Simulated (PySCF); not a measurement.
C₅H₅F₃Si.
Geometry (GFN2-xTB, Å), atoms numbered from 1 in this order:
```
atom  x, y, z in Å
F1     2.4164   -0.1434    1.5130
C2     2.0639    0.0720    0.2297
F3     2.6665   -0.8998   -0.4842
F4     2.6480    1.2238   -0.1329
C5     0.5779    0.0750    0.0422
C6    -0.1266    1.1112   -0.4262
Si7   -1.9555    0.6229   -0.4729
C8    -1.4847   -1.0760    0.2037
C9    -0.1623   -1.1346    0.3924
H10    0.3390    2.0390   -0.7090
H11   -2.7528    1.4186    0.4572
H12   -2.4773    0.5915   -1.8368
H13   -2.1270   -1.9100    0.4279
H14    0.3739   -1.9908    0.7736
```

Computed with TDDFT PBE0/def2-SVPD, vertical, gas phase, core orbitals frozen in the response in PySCF 2.14.0, density-fitted response routines.

Transition dipole moments from the ground state, in atomic units and in the frame of the coordinates above (overall signs are arbitrary), for the states with f of 0.002 or more among the lowest 8:

| state | E (eV) | μx | μy | μz |
| --- | --- | --- | --- | --- |
| S1 | 4.441 | -0.317 | -0.562 | 0.165 |
| S3 | 6.054 | -0.023 | 0.062 | 0.169 |
| S4 | 6.348 | -0.011 | 0.049 | 0.152 |
| S5 | 6.433 | -0.342 | 0.191 | -0.105 |
| S8 | 7.399 | 1.120 | -0.446 | 0.301 |

**Question.** Work out the oscillator strengths.

**Answer.** f = (2/3) ΔE |μ|² with ΔE in hartree (27.2114 eV).

```csv
state,|μ|² (au),|μ| (D),f
S1,0.444,1.69,0.048
S3,0.033,0.46,0.005
S4,0.026,0.41,0.004
S5,0.165,1.03,0.026
S8,1.543,3.16,0.280
```

**Question.** The point group is Cs. Which irreducible representation does each state belong to?

**Answer.** From a totally symmetric ground state, an allowed state transforms like the component of the dipole operator along its μ. Polarised normal to the mirror plane, so A″: S3 and S4. Polarised in the mirror plane, so A′: S1, S5 and S8.

**Question.** What angle do the transition dipoles of S5 and S8 make?

**Answer.** |cos θ| = |μa·μb| / (|μa| |μb|) = 0.99, so θ ≈ 7° (taken between 0 and 90°, since the signs are arbitrary).

**Question.** How is the summed strength of these states shared among x, y and z?

**Answer.** (2/3) Σ ΔE μα² gives 0.257 for x, 0.077 for y and 0.029 for z, 0.363 in all.

**Question.** What peak molar absorption coefficient would the strongest computed level give as a lone Gaussian band 0.4 eV wide at half height?

**Answer.** ε(max) = 2.175×10⁸ f / FWHM, with the width in cm⁻¹. S8: 2.175×10⁸ × 0.2798 / 3226 ≈ 19000 L mol⁻¹ cm⁻¹.

Hardware: one thread, AMD EPYC (x86_64), shared host with 64 logical CPUs at a one-minute load of 59. Cost: 2.4 min wall, 1.9 min CPU (with the writing of density and orbital grids), 0.89 GiB resident at most.
